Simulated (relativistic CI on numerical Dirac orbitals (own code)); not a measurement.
## Electric-dipole lines of At82+

These numbers are calculated, not measured: Dirac-Coulomb-Breit CI, separate exchange-only KLI orbitals for each configuration, model QED, unscaled Slater integrals (own radial code, finite nucleus).

Configurations in the expansion (outside the closed core 1s2): 2s, 2p, 3s, 3p, 3d, 4s, 4p, 4d, 4f, 5s, 5p, 5d, 5f, 5g, 6s, 6p, 6d. Levels of other configurations are missing.

| λ vac (Å) | Lower | Upper | A (s⁻¹) | E lower (eV) | E upper (eV) |
| --- | --- | --- | --- | --- | --- |
| 0.5945 | 2p ²P°1/2 [2] | 4d ²D3/2 [12] | 1.07e+15 | 248.0 | 21102.5 |
| 0.6852 | 2p ²P°3/2 [3] | 4d ²D5/2 [13] | 9.85e+14 | 3105.7 | 21199.1 |
| 0.7571 | 2s ²S1/2 [1] | 3p ²P°3/2 [6] | 8.47e+14 | 0.0 | 16375.6 |
| 0.7682 | 2p ²P°1/2 [2] | 3d ²D3/2 [7] | 2.99e+15 | 248.0 | 16387.4 |
| 0.7988 | 2s ²S1/2 [1] | 3p ²P°1/2 [5] | 1.43e+15 | 0.0 | 15522.0 |
| 0.9178 | 2p ²P°3/2 [3] | 3d ²D5/2 [8] | 3.03e+15 | 3105.7 | 16614.5 |
| 0.9335 | 2p ²P°3/2 [3] | 3d ²D3/2 [7] | 5.00e+14 | 3105.7 | 16387.4 |
| 1.5967 | 3p ²P°1/2 [5] | 5d ²D3/2 [19] | 1.43e+14 | 15522.0 | 23287.1 |
| 1.7812 | 3p ²P°3/2 [6] | 5d ²D5/2 [20] | 1.64e+14 | 16375.6 | 23336.5 |
| 1.7842 | 3d ²D3/2 [7] | 5f ²F°5/2 [21] | 2.17e+14 | 16387.4 | 23336.6 |
| 1.8379 | 3d ²D5/2 [8] | 5f ²F°7/2 [23] | 2.16e+14 | 16614.5 | 23360.3 |
| 2.1980 | 3s ²S1/2 [4] | 4p ²P°3/2 [11] | 9.64e+13 | 15456.5 | 21097.4 |
| 2.2217 | 3p ²P°1/2 [5] | 4d ²D3/2 [12] | 2.58e+14 | 15522.0 | 21102.5 |
| 2.3463 | 3s ²S1/2 [4] | 4p ²P°1/2 [10] | 1.85e+14 | 15456.5 | 20740.6 |
| 2.5705 | 3p ²P°3/2 [6] | 4d ²D5/2 [13] | 3.30e+14 | 16375.6 | 21199.1 |
| 2.5768 | 3d ²D3/2 [7] | 4f ²F°5/2 [14] | 6.38e+14 | 16387.4 | 21199.1 |
| 2.6230 | 3p ²P°3/2 [6] | 4d ²D3/2 [12] | 5.87e+13 | 16375.6 | 21102.5 |
| 2.6774 | 3d ²D5/2 [8] | 4f ²F°7/2 [15] | 6.51e+14 | 16614.5 | 21245.3 |
| 2.7044 | 3d ²D5/2 [8] | 4f ²F°5/2 [14] | 4.27e+13 | 16614.5 | 21199.1 |
| 2.8575 | 3p ²P°3/2 [6] | 4s ²S1/2 [9] | 1.34e+14 | 16375.6 | 20714.5 |
| 3.6440 | 4p ²P°3/2 [11] | 6d ²D5/2 [29] | 4.09e+13 | 21097.4 | 24499.8 |
| 3.9922 | 2s ²S1/2 [1] | 2p ²P°3/2 [3] | 3.52e+13 | 0.0 | 3105.7 |
| 4.8245 | 4s ²S1/2 [9] | 5p ²P°3/2 [18] | 2.06e+13 | 20714.5 | 23284.4 |
| 4.8690 | 4p ²P°1/2 [10] | 5d ²D3/2 [19] | 4.62e+13 | 20740.6 | 23287.1 |
| 5.1897 | 4s ²S1/2 [9] | 5p ²P°1/2 [17] | 4.23e+13 | 20714.5 | 23103.5 |
| 5.5371 | 4p ²P°3/2 [11] | 5d ²D5/2 [20] | 6.79e+13 | 21097.4 | 23336.5 |
| 5.5498 | 4d ²D3/2 [12] | 5f ²F°5/2 [21] | 1.16e+14 | 21102.5 | 23336.6 |
| 5.7366 | 4d ²D5/2 [13] | 5f ²F°7/2 [23] | 1.23e+14 | 21199.1 | 23360.3 |
| 5.7368 | 4f ²F°5/2 [14] | 5g ²G7/2 [22] | 1.99e+14 | 21199.1 | 23360.3 |
| 5.8236 | 4f ²F°7/2 [15] | 5g ²G9/2 [24] | 2.02e+14 | 21245.3 | 23374.3 |
| 6.2203 | 4p ²P°3/2 [11] | 5s ²S1/2 [16] | 4.45e+13 | 21097.4 | 23090.6 |
| 9.0654 | 5p ²P°1/2 [17] | 6d ²D3/2 [28] | 1.26e+13 | 23103.5 | 24471.2 |
| 10.201 | 5p ²P°3/2 [18] | 6d ²D5/2 [29] | 2.01e+13 | 23284.4 | 24499.8 |
| 11.543 | 5p ²P°3/2 [18] | 6s ²S1/2 [25] | 1.78e+13 | 23284.4 | 24358.5 |
| 13.489 | 3s ²S1/2 [4] | 3p ²P°3/2 [6] | 5.62e+12 | 15456.5 | 16375.6 |
| 14.325 | 3p ²P°1/2 [5] | 3d ²D3/2 [7] | 3.14e+12 | 15522.0 | 16387.4 |
| 32.382 | 4s ²S1/2 [9] | 4p ²P°3/2 [11] | 1.38e+12 | 20714.5 | 21097.4 |
| 34.261 | 4p ²P°1/2 [10] | 4d ²D3/2 [12] | 9.84e+11 | 20740.6 | 21102.5 |
| 63.972 | 5s ²S1/2 [16] | 5p ²P°3/2 [18] | 4.55e+11 | 23090.6 | 23284.4 |
| 67.561 | 5p ²P°1/2 [17] | 5d ²D3/2 [19] | 3.53e+11 | 23103.5 | 23287.1 |
| 111.57 | 6s ²S1/2 [25] | 6p ²P°3/2 [27] | 1.82e+11 | 24358.5 | 24469.7 |
| 117.70 | 6p ²P°1/2 [26] | 6d ²D3/2 [28] | 1.47e+11 | 24365.9 | 24471.2 |
| 121.94 | 4p ²P°3/2 [11] | 4d ²D5/2 [13] | 2.71e+10 | 21097.4 | 21199.1 |
| 237.88 | 5p ²P°3/2 [18] | 5d ²D5/2 [20] | 1.00e+10 | 23284.4 | 23336.5 |
| 411.38 | 6p ²P°3/2 [27] | 6d ²D5/2 [29] | 4.26e+09 | 24469.7 | 24499.8 |

Terms are leading LS components. Brackets give the number of a level in order of energy, since labels repeat. The list gives strong lines, with weight on those to low levels, without lines whose two gauges differ by over a factor of 2.5. Levels whose partners in the same complex of configurations lie outside the list can be far off, and so can their lines. Rates are taken at the computed energies, electric ones in the length gauge.

At this charge energies of transitions that change n are usually good to better than 1 %, and those within a shell (Δn = 0) to a few per cent.

The calculation behind this took 0.82 s of wall time on one thread (processor not recorded).
